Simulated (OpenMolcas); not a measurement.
An OpenMolcas run meant for At2+ (ANO-RCC-VDZ, DKH2; inactive shells 1s 2s 2p 3s 3p 3d 4s 4p 4d 4f 5s 5p 5d 6s; intended active space 3 electrons in 3 orbitals (6p)). One step of its input:

```
&CASPT2
Multistate=1 1
Frozen=15 19
IPEA=0.25
Imaginary=5.0
MaxIter=60
WThr=0.0 0.3 0.05
PrWF=0.5
NoMix
```

The run finished. Its levels beside those of a sound run (SS-CASPT2, IPEA 0.25 Eh, imaginary shift 0.1 Eh (closed shells correlated: 5d 6s)), in cm-1 above each run's lowest level:

```tsv
Level	This run	Usual run
6s2 6p3 4S* 3/2 [53 %]	0.0	0.0
6s2 6p3 2D* 3/2 [56 %]	22669	23058
6s2 6p3 2D* 5/2	30047	30454
6s2 6p3 2P* 1/2	40282	38864
6s2 6p3 2P* 3/2 [61 %]	61816	61126
```

Which setting is unsound, and how much does it matter here?

The level shift is far above the usual 0.1 to 0.3 hartree and damps the second-order energy. Against the sound run the excited levels shown move by 730 cm-1 on average and by 1400 cm-1 at most.

CASPT2 breaks the degeneracy within a term, and the mean is taken; among the terms shown or strongly mixed into the levels shown the widest spread is 13 cm-1 (6s2 6p3 2D*, the sound run). Spin-orbit splittings of 6p shells tend to come out small when the coupling is added on scalar orbitals. With the s shell closed, the reference lacks s² → p² mixing. Only configurations of the active space appear.

A share in square brackets marks a mixed level and gives the weight of the term that names it, the lowest over the columns. * marks odd parity.

Of two timed runs behind this, the shorter took 0.63 s of wall time and the longer 0.68 s, on one thread (processor not recorded). Launch command: `OMP_NUM_THREADS=1 MOLCAS_MEM=2252 MOLCAS_PROJECT=a pymolcas a.inp > a.log`.
